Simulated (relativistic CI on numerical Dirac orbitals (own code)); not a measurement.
Line list: Electric-dipole lines, No76+

Method of calculation: Dirac-Coulomb-Breit CI, orbitals from a KLI potential per configuration, model QED (radiative potential, 1s self-energy scaled to tabulated hydrogen-like ionisation energies), unscaled Slater integrals (own radial code, finite nucleus).

Configurations in the expansion (outside the closed core [Ne]): 3s2 3p6 3d8, 3s2 3p5 3d9, 3s2 3p4 3d10, 3s 3p6 3d9, 3p6 3d10, 3s 3p5 3d10, 3s2 3p6 3d7 4s, 3s2 3p6 3d7 4p, 3s2 3p4 3d9 4s, 3s2 3p6 3d7 4d, 3s2 3p5 3d8 4s, 3s2 3p6 3d7 4f, 3s2 3p4 3d9 4p, 3s2 3p6 3d6 4s2, 3s2 3p4 3d9 4d, 3s2 3p5 3d8 4p. Levels of other configurations are missing.

```csv
λ vac (Å),Lower,Upper,A (s⁻¹),E lower (10³ cm⁻¹),E upper (10³ cm⁻¹)
2.8136,3s2 3p6 3d8 3F_4 [1],3s2 3p5 3d8 4s 3D°_3 [130],7.49e+13,0.0,35541.7
2.8416,3s2 3p6 3d8 3F_4 [1],3s2 3p5 3d8 4s 3F°_4 [123],6.60e+13,0.0,35191.9
2.8568,3s2 3p6 3d8 1D_2 [2],3s2 3p5 3d8 4s 3D°_3 [121],8.85e+13,115.8,35120.4
2.8604,3s2 3p6 3d8 3F_4 [1],3s2 3p5 3d8 4s 3G°_5 [115],1.08e+14,0.0,34959.6
2.9138,3s2 3p6 3d8 3F_4 [1],3s2 3p6 3d7 4p 3F°_4 [95],7.34e+13,0.0,34319.0
3.1112,3s2 3p6 3d8 3F_4 [1],3s2 3p6 3d7 4p 3G°_5 [71],5.13e+13,0.0,32142.2
3.1209,3s2 3p6 3d8 1G_4 [6],3s2 3p6 3d7 4p 1G°_4 [111],6.03e+13,2648.7,34690.7
3.1211,3s2 3p6 3d8 3F_4 [1],3s2 3p6 3d7 4p 5D°_4 [65],4.05e+13,0.0,32039.7
5.5492,3s2 3p6 3d8 3F_2 [8],3s2 3p5 3d9 3D°_1 [23],7.37e+13,5050.6,23071.2
5.5703,3s2 3p6 3d8 3F_3 [4],3s2 3p5 3d9 3F°_3 [21],2.33e+13,2481.6,20434.0
5.5836,3s2 3p5 3d9 3F°_3 [16],3s2 3p4 3d10 1D_2 [29],8.78e+13,9796.2,27705.9
5.6226,3s2 3p6 3d8 1G_4 [6],3s2 3p5 3d9 3F°_3 [21],5.96e+13,2648.7,20434.0
5.6303,3s2 3p6 3d8 3P_2 [5],3s2 3p5 3d9 3P°_2 [20],3.26e+13,2602.0,20363.2
5.6839,3s2 3p6 3d8 3F_2 [8],3s2 3p5 3d9 3F°_2 [22],4.12e+13,5050.6,22644.3
6.0371,3s2 3p5 3d9 3F°_4 [10],3s 3p6 3d9 3D_3 [24],6.23e+13,7021.9,23586.1
13.438,3s2 3p6 3d7 4p 3F°_4 [36],3s2 3p5 3d8 4p 3D_3 [169],1.46e+13,29446.4,36887.7
13.488,3s2 3p6 3d7 4p 3G°_5 [37],3s2 3p5 3d8 4p 3F_4 [168],1.06e+13,29465.4,36879.1
13.506,3s2 3p6 3d7 4s 5F_5 [30],3s2 3p5 3d8 4s 3F°_4 [126],9.78e+12,28078.3,35482.3
13.617,3s2 3p6 3d8 3F_4 [1],3s2 3p5 3d9 3D°_3 [12],7.89e+12,0.0,7343.9
13.991,3s2 3p6 3d8 1G_4 [6],3s2 3p5 3d9 3F°_3 [16],4.81e+12,2648.7,9796.2
14.072,3s2 3p5 3d9 3D°_3 [12],3s2 3p4 3d10 3P_2 [18],8.41e+12,7343.9,14450.2
14.101,3s2 3p6 3d7 4p 3G°_5 [37],3s2 3p5 3d8 4p 3G_5 [155],8.28e+12,29465.4,36557.2
14.221,3s2 3p6 3d8 1D_2 [2],3s2 3p5 3d9 1D°_2 [11],4.24e+12,115.8,7147.7
14.241,3s2 3p6 3d8 3F_4 [1],3s2 3p5 3d9 3F°_4 [10],1.85e+12,0.0,7021.9
15.033,3s2 3p6 3d7 4p 3G°_5 [37],3s2 3p6 3d7 4d 3H_6 [139],9.09e+12,29465.4,36117.5
16.129,3s2 3p6 3d7 4s 5F_4 [42],3s2 3p6 3d7 4p 5G°_5 [159],9.06e+12,30584.3,36784.5
16.138,3s2 3p6 3d7 4s 5F_5 [30],3s2 3p6 3d7 4p 5G°_6 [93],8.93e+12,28078.3,34274.8
16.149,3s2 3p6 3d7 4s 5F_5 [45],3s2 3p6 3d7 4p 5G°_6 [162],8.99e+12,30648.5,36840.7
16.151,3s2 3p6 3d7 4s 3D_3 [34],3s2 3p6 3d7 4p 3F°_4 [102],8.08e+12,28359.9,34551.5
16.196,3s2 3p6 3d7 4s 3H_6 [50],3s2 3p6 3d7 4p 3I°_7 [173],9.15e+12,30745.5,36919.8
```

Terms are leading LS components. Brackets give the number of a level in order of energy, since labels repeat. The list gives strong lines, with weight on those to low levels, without lines whose two gauges differ by over a factor of 2.5, among the lowest 200 of 1385 levels, so that lines to higher ones, which can be the strongest, are missing. Levels whose partners in the same complex of configurations lie outside the list can be far off, and so can their lines. Rates are taken at the computed energies, electric ones in the length gauge.

At this charge energies of transitions that change n are usually good to better than 1 %, and those within a shell (Δn = 0) to a few per cent.

LS names give the leading component of a level, which can be under half, so a name can repeat, a term be missing and a line seem to break the LS rules.

Cost: the run behind this took 1.2 s (wall time) on one thread (processor not recorded).
